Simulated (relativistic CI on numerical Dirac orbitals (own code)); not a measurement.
## Th³⁺: 5d photoemission

Computed with this model: Dirac-Coulomb-Breit CI, orbitals from a KLI potential per configuration, model QED, valence Slater integrals scaled by 0.8, multiplet model of photoemission in the sudden approximation; configurations [Rn] 5f → [Xe] 4f14 5d9 5f 6s2 6p6; 300 K; Lorentzian 1.12 eV and Gaussian 0.6 eV FWHM. Energies are those of the free ion, without screening or charge transfer. The energies are binding energies and can lie tens of eV above those of solids. S is read from ⟨S²⟩ = S(S + 1).

free ion: ground-state S = 0.50, centroid 117.94 eV. Peaks (eV, height): 115.2 (100), 121.2 (59), 122.8 (41), 133.6 (9).

Strongest unbroadened transitions for free ion:

```
Energy (eV)  Relative strength
     112.45                9.2
     113.08               23.8
     114.14               21.5
     114.43              100.0
     115.16               24.2
     115.19               50.7
     115.50               73.2
     115.90                9.5
     116.71               13.7
     118.04               14.3
     121.02               11.1
     121.05               80.4
     121.85               34.9
     122.06                0.6
     122.63               21.2
     123.07                2.0
     123.16               42.9
     133.58               16.9
```
